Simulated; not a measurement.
The lawrencium ion Lr+, configuration [Rn] 5f14 7p2 (not the ground configuration). Calculated with a radial shooting solver on a logarithmic mesh with Libxc functionals: Dirac Kohn-Sham, BLYP, spin-unpolarised, spherical densities, finite nucleus; open shells are shared between the two j in proportion to 2j + 1; Fermi nuclear charge, rms radius 5.95 fm (estimated from 0.836 A^(1/3) + 0.57 fm).

Spin-orbit splittings of the eigenvalues, e(l+1/2) - e(l-1/2), with zeta = 2 splitting/(2l+1) and mean radii in bohr:

2p: occ. 6; splitting (eV) 6832; zeta (eV) 4554; <r> j=l-1/2 0.03732; <r> j=l+1/2 0.04918
3p: occ. 6; splitting (eV) 1620; zeta (eV) 1080; <r> j=l-1/2 0.1149; <r> j=l+1/2 0.1361
3d: occ. 10; splitting (eV) 303.6; zeta (eV) 121.4; <r> j=l-1/2 0.1165; <r> j=l+1/2 0.1225
4p: occ. 6; splitting (eV) 445.5; zeta (eV) 297.0; <r> j=l-1/2 0.2620; <r> j=l+1/2 0.3018
4d: occ. 10; splitting (eV) 77.61; zeta (eV) 31.05; <r> j=l-1/2 0.2947; <r> j=l+1/2 0.3059
4f: occ. 14; splitting (eV) 21.94; zeta (eV) 6.268; <r> j=l-1/2 0.2873; <r> j=l+1/2 0.2926
5p: occ. 6; splitting (eV) 118.5; zeta (eV) 78.98; <r> j=l-1/2 0.5498; <r> j=l+1/2 0.6329
5d: occ. 10; splitting (eV) 17.33; zeta (eV) 6.933; <r> j=l-1/2 0.6868; <r> j=l+1/2 0.7147
5f: occ. 14; splitting (eV) 2.661; zeta (eV) 0.7602; <r> j=l-1/2 0.9735; <r> j=l+1/2 1.007
6p: occ. 6; splitting (eV) 18.56; zeta (eV) 12.37; <r> j=l-1/2 1.299; <r> j=l+1/2 1.575
7p: occ. 2; splitting (eV) 1.850; zeta (eV) 1.233; <r> j=l-1/2 3.731; <r> j=l+1/2 4.414

Cost: the run behind this took 0.27 s of wall time on one thread (processor not recorded).
